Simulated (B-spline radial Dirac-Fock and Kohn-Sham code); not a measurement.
Core-hole lifetimes of Np

System: the Np atom, 1s2 2s2 2p6 3s2 3p6 3d10 4s2 4p6 4d10 4f14 5s2 5p6 5d10 5f4 6s2 6p6 6d1 7s2.

Input of the calculation (task.json; shells as n, l, electrons):

```json
{"items": [{
  "Z": 93,
  "q": 0,
  "cfg": [[1, 0, 2], [2, 0, 2], [2, 1, 6], [3, 0, 2], [3, 1, 6], [3, 2, 10], [4, 0, 2], [4, 1, 6], [4, 2, 10], [4, 3, 14], [5, 0, 2], [5, 1, 6], [5, 2, 10], [5, 3, 4], [6, 0, 2], [6, 1, 6], [6, 2, 1], [7, 0, 2]],
  "A": 237,
  "rrms": 5.7436,
  "do": ["binding", "quiet", "decay"],
  "holes": ["K", "L1", "L2", "L3", "M1", "M2", "M3", "M4", "M5", "N1", "N2", "N3", "N4", "N5", "N6", "N7"]
}]}
```

Command: `python xray_run.py task.json out`

Method: a relativistic independent-particle model: LDA orbitals of the hole state, radiative multipoles to third order, Auger rates from the Coulomb interaction with a continuum orbital, Dirac-Fock energies. Computed with a radial atomic solver.

Partial widths are in eV. Coster-Kronig decay leaves a hole in the same principal shell; its rates are the weakest part of the model, often 1.5 to 2.5 times too large and more for N holes. Holes without an open Auger channel, or with an unreliable SCF state, are not listed.

```
      hole  radiative  Auger  Coster-Kronig  total  fluorescence yield  lifetime (fs)
    K (1s)       94.9   2.09              0   97.0               0.978        0.00679
   L1 (2s)       2.60   2.26           11.7   16.5               0.157         0.0398
L2 (2p1/2)       4.47   3.12           1.17   8.76               0.510         0.0751
L3 (2p3/2)       3.76   4.64              0   8.41               0.448         0.0783
   M1 (3s)      0.123   1.67           18.1   19.9             0.00619         0.0331
M2 (3p1/2)      0.134   1.77           13.1   15.0             0.00895         0.0440
M3 (3p3/2)      0.150   2.48           8.35   11.0              0.0136         0.0600
M4 (3d3/2)      0.194   3.40          0.287   3.88              0.0499          0.170
M5 (3d5/2)      0.179   3.64              0   3.81              0.0469          0.173
   N1 (4s)    0.00721  0.454           14.1   14.6            0.000494         0.0451
N2 (4p1/2)    0.00904  0.487           12.7   13.2            0.000683         0.0497
N3 (4p3/2)    0.00640  0.550           9.44   9.99            0.000640         0.0659
N4 (4d3/2)    0.00433  0.668           5.70   6.37            0.000680          0.103
N5 (4d5/2)    0.00334  0.764           5.26   6.03            0.000553          0.109
N6 (4f5/2)   0.000135  0.301              0  0.301            0.000447           2.19
N7 (4f7/2)   0.000122  0.344              0  0.344            0.000354           1.91
```
